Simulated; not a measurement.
The einsteinium ion Es2+, configuration [Xe] 4f14 5d10 5f12 6s1 6p6 (not the ground configuration). All-electron calculation, scalar-relativistic Kohn-Sham, PBE, spin-polarised, spherical densities, finite nucleus; open shells are filled with parallel spins first (spin-orbit coupling, left out, can overturn this in heavy ions); Fermi nuclear charge, rms radius 5.85 fm (estimated from 0.836 A^(1/3) + 0.57 fm). Program: a radial shooting solver on a logarithmic mesh with Libxc functionals.

Normalised radial functions P(r) = r R(r), r in bohr:

```
   r/bohr * 6s up (the largest magnitude, 1.02, reaches the edge; | marks zero)
 0.001645                             |  *
 0.002194                             |  *
  0.00295                             |   *
 0.003966                             |   *
 0.005289                             |   *
 0.007111                             |  *
 0.009561                             | *
  0.01275                             *
  0.01714                           * |
  0.02305                         *   |
  0.03074                       *     |
  0.04133                        *    |
  0.05557                             *
  0.07412                             |    *
  0.09965                             |       *
    0.134                             |  *
   0.1787                      *      |
   0.2402                   *         |
    0.323                             |*
   0.4308                             |              *
   0.5792                             |         *
   0.7787                  *          |
    1.039  *                          |
    1.396    *                        |
    1.877               *             |
    2.504                        *    |
    3.367                            *|
    4.526                             *
```

6s up: eigenvalue -73.375 eV, 5 radial nodes at r = 0.0134, 0.0561, 0.145, 0.316, 0.676 bohr, <r> = 1.28 bohr, 90 % of the charge inside 1.82 bohr.

Timing: the run behind this took 0.32 s on one thread (processor not recorded).
